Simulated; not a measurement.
All-electron atom: Ir III in [Xe] 4f14 5d6.5 6p0.5 (fractional occupations, a model configuration). Calculated with a radial shooting solver on a logarithmic mesh with Libxc functionals: scalar-relativistic Kohn-Sham, LDA (Slater exchange, Perdew-Wang correlation), spin-unpolarised, spherical densities, finite nucleus; Fermi nuclear charge, rms radius 5.4032 fm.

Local quantities along the radius. ELF = 1/(1 + alpha^2) is the electron localisation function; alpha = (tau - tau_W)/tau_unif compares the Pauli kinetic energy density with that of the uniform gas. tau is taken from the large components.

```
   r/bohr * ELF (the largest magnitude, 0.999, reaches the edge; | marks zero)
0.0008994 |                                                      *
 0.001239 |                                                      *
 0.001706 |                                                      *
 0.002349 |                                                      *
 0.003235 |                                                      *
 0.004455 |                                                      *
 0.006135 |                                                      *
 0.008448 |                                                     *
  0.01163 |                                                 *
  0.01602 |                                    *
  0.02206 |                   *
  0.03039 |                     *
  0.04185 |                                   *
  0.05763 |                                       *
  0.07936 |                        *
   0.1102 |                     *
   0.1517 |                                      *
   0.2089 |                            *
   0.2877 |                *
   0.3962 |                                     *
   0.5456 |                                *
   0.7514 |                 *
    1.035 |                               *
    1.425 |                              *
    1.962 |              *
    2.703 |    *
    3.722 | *
    5.125 |*
    7.058 *
```

On this mesh the ELF has minima near r = 0.026, 0.093, 0.25, 0.75 bohr, which separate the shells, and maxima near 0.049 (0.73), 0.15 (0.70), 0.46 (0.70), 1.2 (0.63).

The run behind this took 0.16 s of wall time on one thread of Arm Neoverse V2. The host was shared, so the time is rough.
